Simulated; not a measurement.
The curium anion Cm- inside a hard spherical wall (all orbitals vanish at R), configuration held at [Rn] 5f7 6d2 7s2 and not refilled when levels cross. Calculated with a radial shooting solver on a logarithmic mesh with Libxc functionals: scalar-relativistic Kohn-Sham, LDA (Slater exchange, Perdew-Wang correlation), spin-polarised, spherical densities, finite nucleus; open shells are filled with parallel spins first (spin-orbit coupling, left out, can overturn this in heavy ions); Fermi nuclear charge, rms radius 5.8153 fm. Eigenvalues in eV for spin up, with the zero of energy where the potential of the charges vanishes at infinity; a dash marks a level that is unbound or too diffuse for the functional's potential to be trusted. A positive occupied level is held by the wall or, in an anion where self-interaction has pushed it up, behind a barrier. The pressure on the wall is -dE/dV.

| R (bohr) | E (hartree) | kinetic (hartree) | e(6p) | e(5f) | e(7s) | e(6d) | e(7p, empty) | e(7d, empty) | pressure (GPa) |
|---|---|---|---|---|---|---|---|---|---|
| 8 | -31184.2746 | 37302.277 | -19.439 | -0.510 | 1.177 | 4.069 | 4.848 | 10.552 | 1.28 |
| 6 | -31184.1043 | 37302.934 | -16.551 | 2.470 | 4.136 | 6.914 | 9.641 | 19.951 | 11.4 |
| 5 | -31183.8085 | 37304.025 | -13.761 | 5.471 | 8.155 | 10.115 | 16.016 | 30.815 | 44.2 |
| 3.5 | -31181.6784 | 37312.332 | -3.385 | 17.229 | 30.142 | 24.103 | 47.988 | 76.637 | 671 |
| 2.5 | -31171.6731 | 37349.858 | 25.971 | 46.772 | 104.69 | 65.485 | 142.08 | 192.96 | 8680 |
| 2 | -31149.8261 | 37425.075 | 76.958 | 87.212 | 229.35 | 135.02 | 287.82 | 359.87 | 44400 |

Time and hardware: 6 timed runs behind this took 0.39 to 0.44 s of wall time each (median 0.41 s), on one thread (processor not recorded).
